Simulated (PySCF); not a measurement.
Intended: C2H5S (SMILES CC[S]), doublet, geometry from GFN2-xTB, MP2/6-31G run with PySCF.

PySCF was given this input:
```python
from pyscf import gto, scf, mp

mol = gto.Mole()
mol.atom = '''
    C     1.482554    0.659323   -0.016558
    C    -0.031544    0.783952    0.002485
    S    -0.844717   -0.823715    0.008237
    H    -0.371046    1.312006    0.895435
    H    -0.392973    1.316748   -0.878969
    H     1.933955    1.649482   -0.019490
    H     1.830643    0.118414    0.860426
    H     1.808830    0.123132   -0.904755
'''
mol.basis = '6-31g'
mol.charge = 1
mol.spin = 1
mol.verbose = 5
mol.build()

mf = scf.UHF(mol)
mf.kernel()

pt = mp.MP2(mf)
pt.kernel()
print('E(MP2) = %.10f' % pt.e_tot)
```

It wrote (shortened):

```
Traceback (most recent call last):
  File "input.py", line 18, in <module>
  File "site-packages/pyscf/gto/mole.py", line 2604, in build
  File "site-packages/pyscf/gto/mole.py", line 2392, in nelec
RuntimeError: Electron number 32 and spin 1 are not consistent
Note mol.spin = 2S = Nalpha - Nbeta, not 2S+1
```

Problem. What went wrong, and how is it mended?

Solution. The charge was typed as 1. The program stops before any SCF cycle: `RuntimeError: Electron number 32 and spin 1 are not consistent`. Mend: charge=0.
```diff
 mol.basis = '6-31g'
-mol.charge = 1
+mol.charge = 0
 mol.spin = 1
```
The mended run converges to -476.30581 Eh.
